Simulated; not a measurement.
Reactions of `[CH3][AlH][O]BN`.

Program: an electronic-structure code. Geometries: PBE0-D4/def2-TZVP. ΔE: electronic, gas phase. CBS: MP2 limit from def2 TZ/QZ plus the TZ coupled-cluster correction, frozen cores. This one scheme is used for every species. Double bonds are as drawn, so ΔE can hold a change between cis and trans. DFT in def2-TZVPP. def2 core potentials past Kr. For Br, Ge, I, Se outer-core shells are correlated without core-valence functions, which leaves a few kJ/mol of doubt a bond. Scalar relativity is left out up to krypton. Each species was taken in one conformer, which may not be the lowest. Close contacts that the SMILES don't draw, and that count in the energies: S···Al 2.56 Å in `[CH3][AlH][O]CS`.

| reaction | B2PLYP (kJ/mol) | ωB97X-V (kJ/mol) | MP2/CBS(def2) (kJ/mol) | r2SCAN-D4 (kJ/mol) | CCSD(T)/CBS(def2) (kJ/mol) |
| --- | --- | --- | --- | --- | --- |
| `[CH3][AlH][O]BN` + `C[SiH2]C=N` → `N=CBN` + `[CH3][AlH][O][SiH2]C` | -12 | -11 | -15 | -9 | -14 |
| `[CH3][AlH][O]BN` + `S[CH2][GeH3]` → `N[BH][GeH3]` + `[CH3][AlH][O]CS` | 178 | 166 | 182 | 159 | 173 |
| `[CH3][AlH][O]BN` + `C[S][AlH2]` → `B[O][AlH][CH3]` + `NC[S][AlH2]` | 198 | 193 | 198 | 200 | 195 |
| `[CH3][AlH][O]BN` + HBr → `NBBr` + `[CH3][AlH][OH]` | 37 | 35 | 26 | 34 | 32 |
| `[CH3][AlH][O]BN` + `C/C=C\F` → `C/C(BN)=C\F` + `[CH3][AlH][OH]` | 94 | 90 | 84 | 88 | 88 |
| `[CH3][AlH][O]BN` + H₂S → `[CH3][AlH][SH]` + `NBO` | 25 | 21 | 20 | 19 | 21 |
| `[CH3][AlH][O]BN` + H₂Se → `NB[SeH]` + `[CH3][AlH][OH]` | 60 | 58 | 48 | 56 | 53 |
| `[CH3][AlH][O]BN` + `[NH2][AlH2]` → `[CH3][AlH][NH][AlH2]` + `NBO` | 49 | 46 | 45 | 46 | 45 |
| `[CH3][AlH][O]BN` + `O[SiH2]O` → `[CH3][AlH][O][SiH2]O` + `NBO` | -20 | -21 | -21 | -20 | -21 |
| `[CH3][AlH][O]BN` + HI → `[CH3][AlH][I]` + `NBO` | -13 | -17 | -28 | -19 | -21 |

Largest T1 diagnostic: 0.013, for `N=CBN`.

Wall times of runs on species here (2 to 14 atoms): PBE0-D4/def2-TZVPP single point (26 runs), 0.25 to 7.5 s each; wB97X-V/def2-TZVPP single point (26 runs), 0.45 to 17 s each; PBE0-D4/def2-TZVP relaxation (26 runs), 0.6 s to 3.6 min each; PBE0-D4/def2-TZVP vibrational analysis (22 runs), 2.9 s to 3.6 min each. They ran on 2 to 4 threads of various AMD EPYC, Arm Neoverse and Intel Xeon processors (where recorded). Some hosts were shared with other jobs. The program was a development build.
